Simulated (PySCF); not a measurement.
Calibrating a computed proton affinity (−ΔH)

These are calculated values, ωB97X-D3(BJ)/def2-TZVP in PySCF (grid level 2) at geometries from PBE0-D3(BJ)/def2-SVP. Thermal corrections: PBE0-D3(BJ)/def2-SVP frequencies, unscaled, ideal gas at 298.15 K and 1 bar, quasi-RRHO entropy.

```csv
molecule,computed / kJ/mol,measured / kJ/mol
"butyronitrile, `CCCC#N` (C4H7N)",812,798
`c1ncncn1` (C3H3N3),854,849
`c1cnccn1` (C4H4N2),887,877
"pyrrole, `c1cc[nH]c1` (C4H5N)",889,875
"propargylamine, `C#CCN` (C3H5N)",895,887
`CC(C)CN` (C4H11N),934,?
"isopropylamine, `CC(C)N` (C3H9N)",935,924
"N,N-dimethyl-1,3-propanediamine, `CN(C)CCCN` (C5H14N2)",970,1025
```

Fit a straight line to the complete rows and predict the measured value of `CC(C)CN` (C4H11N).

measured = -293.7 + 1.328·computed (7 points, rms 17 kJ/mol, correlation 0.966). At 934 this gives 947 kJ/mol; the measured value is 925 kJ/mol, so the fit is off by 22.

Measured values: NIST Chemistry WebBook, evaluated or the median of agreeing entries.

N,N-dimethyl-1,3-propanediamine: the gap is larger than usual, and may come from another state, site, conformer or species, from the functional or basis, or from an outlying measurement.

Time and hardware: 8 timed runs behind this (inputs of 9 to 21 atoms) needed 5.7 to 68 min of wall time each (median 8.1 min), on one thread of various AMD EPYC and Arm Neoverse processors. The hosts were shared, so the times are rough.
